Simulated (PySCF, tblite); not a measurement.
Isomers of C7H8ClFO, one GFN2-xTB conformer each. Single-point energies are computed at PBE0/pcSseg-1 (PySCF, gas phase, no added dispersion term), electronic only.

Question: Rank them by PBE0/pcSseg-1 energy, lowest first (kcal/mol).
A. `[CH2:1]=[CH:2]/[C:3]([CH2:4][CH3:5])=[C:6](/[Cl:7])[C:8](=[O:9])[F:10]` with C1–C2–C3–C4 -10°, C2–C3–C4–C5 92°, C3–C6–C8–O9 -5°
B. `[CH2:1]=[CH:2]/[C:3]([Cl:4])=[C:5](/[CH2:6][CH3:7])[C:8](=[O:9])[F:10]` with C1–C2–C3–Cl4 16°, C3–C5–C6–C7 -88°, C3–C5–C8–O9 -160°
C. `[CH:1]#[C:2]/[CH:3]=[C:4](\[CH2:5][O:6][CH3:7])[C@H:8]([F:9])[Cl:10]` with C3–C4–C5–O6 -129°, C4–C5–O6–C7 180°, C3–C4–C8–F9 17°

Answer: B (0.0), A (2.3), C (56.2).

As drawn, the lowest has a C=O bond, which the highest lacks; the highest has a C≡C bond, which the lowest lacks. Neighbours under 2.5 kcal/mol apart (C=C/C(Cl)=C(/CC)C(=O)F and C=C/C(CC)=C(/Cl)C(=O)F) can change places with a better method, another conformer or zero-point energy. GFN2-xTB itself gives, in the same order: 0.0, 2.4, 39.8. Both levels put the same isomer lowest; measured from each level's own lowest isomer, the values differ by up to 16.4 kcal/mol (C#C/C=C(\COC)[C@H](F)Cl: 39.8 against 56.2).

Which frontier levels, dipoles and rotational constants go with these structures?

| SMILES | HOMO (eV, PBE0/pcSseg-1) | LUMO (eV) | dipole (D) | A, B, C (MHz) |
| --- | --- | --- | --- | --- |
| C=C/C(Cl)=C(/CC)C(=O)F | -7.49 | -2.52 | 2.74 | 1407, 964.6, 618.4 |
| C=C/C(CC)=C(/Cl)C(=O)F | -7.36 | -2.63 | 4.20 | 1463, 942.6, 606.6 |
| C#C/C=C(\COC)[C@H](F)Cl | -7.38 | -1.60 | 3.12 | 1092, 850.9, 566.4 |

What happens when harmonic zero-point energies from GFN2-xTB frequencies are added?

| SMILES | ZPE (kcal/mol) | electronic (kcal/mol) | with ZPE (kcal/mol) |
| --- | --- | --- | --- |
| C=C/C(Cl)=C(/CC)C(=O)F | 82.6 | 0.0 | 0.0 |
| C=C/C(CC)=C(/Cl)C(=O)F | 82.7 | 2.3 | 2.4 |
| C#C/C=C(\COC)[C@H](F)Cl | 81.0 | 56.2 | 54.6 |

The zero-point energies span 1.7 kcal/mol. The order is unchanged.

As an exercise, what shares would exp(−E/RT) give at 1000 K from these electronic energies alone (no entropy, no degeneracies)?

RT = 1.987 kcal/mol: C=C/C(Cl)=C(/CC)C(=O)F 76.4 %, C=C/C(CC)=C(/Cl)C(=O)F 23.6 %, C#C/C=C(\COC)[C@H](F)Cl under 0.1 %.

Wall-clock times with 18 atoms in the input, where recorded: PBE0/pcSseg-1 NMR shielding in PySCF (3 runs), 58 s to 2 min each. They ran on one thread of Arm Neoverse N1 or Arm Neoverse V1 (where recorded). Some hosts were shared with other jobs.
